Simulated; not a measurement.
The numbers below are computed, except where a source is named.
Ni IV, 25 electrons, occupied as [Ne] 3s2 3p5.5 3d7 4p0.5 (fractional occupations, a model configuration).

Level of theory: non-relativistic Kohn-Sham, PBE, spin-polarised, spherical densities, point nucleus; open shells are filled with parallel spins first (a radial shooting solver on a logarithmic mesh with Libxc functionals).

Energy parts (hartree):
part                       energy
total                 -1504.19482
kinetic                1503.16865
electron-nucleus      -3549.59476
Hartree                 603.67105
exchange-correlation    -61.43976

Orbitals (lengths in bohr, moments of r in powers of bohr; r(90%) holds 90 % of the orbital's charge):
orbital  occ.  eigenvalue (hartree)  r(90%)       <r^4>
1s up       1             -300.2475  0.0977  0.00004139
1s down     1             -300.2367  0.0976  0.00004139
2s up       1             -37.13551   0.384    0.009182
2s down     1             -37.05576   0.384    0.009124
2p up       3             -32.63844   0.354    0.006697
2p down     3             -32.57309   0.354    0.006645
3s up       1              -5.69018    1.10      0.6361
3s down     1              -5.51842    1.11      0.6498
3p up       3              -4.30625    1.17      0.8089
3p down   2.5              -4.13705    1.18      0.8365
3d up       5              -1.98801    1.43       1.906
3d down     2              -1.82761    1.48       2.158
4s up       0              -1.30847    3.05       36.56
4s down     0              -1.24036    3.07       37.74
4p up     0.5              -1.01228    3.51       63.49
4p down     0              -0.94847    3.52       65.17
4d up       0              -0.60802    4.83       226.3

The highest occupied level is 4p up at -27.546 eV. The configuration is held as typed, so some empty levels lie below it. Spin moment in Bohr magnetons: 4. Virial ratio -V/T = 2.00068. The density falls to 0.001 e/bohr^3 at r = 3.21 bohr. Summed over all electrons, <r^2> = 15.37 bohr^2, which gives a Langevin (diamagnetic) susceptibility term of -12.2 x 10^-6 cm^3/mol. The electron density at the nucleus is 1.495e+04 e/bohr^3. The spin density at the nucleus is -0.753 e/bohr^3 (1s -0.330, 2s -1.612, 3s 1.188), a Fermi contact field of -39.5 T.

Time and hardware: the run behind this took 0.2 s (wall time) on one thread (processor not recorded).
